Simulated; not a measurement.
An input meant for AsMe2(NMe2) (C₄H₁₂AsN) (charge 0, singlet).

```yaml
crystal:
  periodic: [false, false, false]
  atoms:
    - {symbol: As, position_ang: [0.290318, 0.550524, 1.035264]}
    - {symbol: C, position_ang: [2.082892, 0.693136, 0.235961]}
    - {symbol: H, position_ang: [2.734599, -0.123042, 0.579356]}
    - {symbol: H, position_ang: [2.533750, 1.645619, 0.554012]}
    - {symbol: H, position_ang: [1.998930, 0.667940, -0.861308]}
    - {symbol: C, position_ang: [-0.428587, 2.157145, 0.155662]}
    - {symbol: H, position_ang: [-0.355543, 2.043297, -0.936959]}
    - {symbol: H, position_ang: [0.163189, 3.026992, 0.479885]}
    - {symbol: H, position_ang: [-1.475257, 2.330982, 0.444193]}
    - {symbol: N, position_ang: [-0.386127, -0.683387, -0.252880]}
    - {symbol: C, position_ang: [-1.834136, -0.782028, -0.225012]}
    - {symbol: C, position_ang: [0.220776, -1.996871, -0.132801]}
    - {symbol: H, position_ang: [-2.172723, -1.408643, -1.069999]}
    - {symbol: H, position_ang: [-2.295197, 0.209989, -0.350713]}
    - {symbol: H, position_ang: [-2.244840, -1.237807, 0.705694]}
    - {symbol: H, position_ang: [1.318538, -1.925074, -0.182643]}
    - {symbol: H, position_ang: [-0.046669, -2.541153, 0.802456]}
    - {symbol: H, position_ang: [-0.103901, -2.627620, -0.980167]}
basis:
  gaussian: {orbitals: def2-mTZVPP}
magnetization: {spin_polarized: true, initial_magnetization: 6}
hamiltonian: {xc: {name: PBEsol}}
```

```sh
$ dft run in.yaml --threads 2 --pin off --events-out ev --progress --plain --max-ram 32768MiB --backend cpu
```

Shortened log:

```
Functional definition: PBEsol
1944 factors; their error is unknown
mean field evaluation 1: about -66555.3504 eV, gradient 6.3e1 eV
mean field evaluation 2: about -66512.5460 eV, gradient 1.1e2 eV
mean field evaluation 4: about -66567.9648 eV, gradient 2.8e1 eV
mean field evaluation 8: about -66574.2402 eV, gradient 1.4e0 eV
mean field evaluation 16: about -66574.2262 eV, gradient 1.6e-2 eV
mean field evaluation 32: about -66571.4277 eV, gradient 1.6e1 eV
mean field evaluation 64: about -66572.0790 eV, gradient 3.5e0 eV
mean field -66574.22616513 eV, -2446.5576859371 hartree, gradient 8.3e-6 eV, S^2 12.005997; 8 other end points of the search recorded, 0 dependent functions left out
reference -66574.22621247 eV, -2446.5576876769 hartree; 41, 35 occupied and 155, 161 virtual orbitals, 1944 factors
Total energy: -66574.22621247 eV, -2446.5576876769 hartree
```

**Question.** Something in this input is off. What?

**Answer.** The spin is set far too high (6 unpaired electrons typed, 0 in the singlet as meant). The run converged. The result belongs to that input, not to the species as meant.

The calculation behind this (18 atoms in its input) took 24 s of wall time on 2 threads of AMD EPYC 7R13. The host was shared, and the program was a development build.
